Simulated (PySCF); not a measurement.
## NMR parameters of GeClI3

GeClI3, ClGeI3, point group C3v.

Bonds: Ge1-Cl2 2.149 Å, Ge1-I3 2.502 Å, Ge1-I4 2.501 Å, Ge1-I5 2.501 Å.

GIAO calculations in PySCF 2.14.0 with density-fitted response routines on the PBE0-D3(BJ)/def2-SVP structure: isolated species, scalar relativity only through the core potential, equivalent atoms averaged; basis pcSseg-1 (pcSseg-2 on Ge, def2-TZVP on I).

(1) Give the isotropic shieldings (ppm) with B3LYP, PBE, PBE0.

(2) And the chemical shifts, against references computed in the same way?

(3) Which part of the shielding of Ge1 depends on the functional?

Results:

(1) 
```csv
atoms,environment,B3LYP,PBE,PBE0
Ge1,"germanium bonded to Cl, 3 I",1028,1038,1100
Cl2,chlorine bonded to Ge,526,467,575
HOMO–LUMO gap (eV),–,4.11,2.73,4.61
```

(2) 
```tsv
atoms	nucleus, reference	B3LYP	PBE	PBE0
Cl2	$^{35}$Cl, HCl	404	467	368
```

(3) Diamagnetic: B3LYP 2754, PBE 2755, PBE0 2754 ppm; paramagnetic: B3LYP -1726, PBE -1717, PBE0 -1655 ppm. The diamagnetic part, set mainly by inner electrons, hardly moves; the paramagnetic part goes with low-lying magnetically allowed excitations and carries the spread.

I is described by an effective core potential, so it has no shielding of its own here; spin–orbit effects on the atoms bonded to it, which can be large, are absent, and the values of these neighbours are rough. Relativistic effects, spin–orbit coupling among them, are left out; they matter for Ge and for the light atoms bonded to it.

Timing: 3 timed runs behind this (inputs of 5 atoms) took 2.5 to 4.2 min of wall time each, on one thread of Intel Xeon at 2.5 GHz. The hosts were shared with other jobs, which can slow a run.
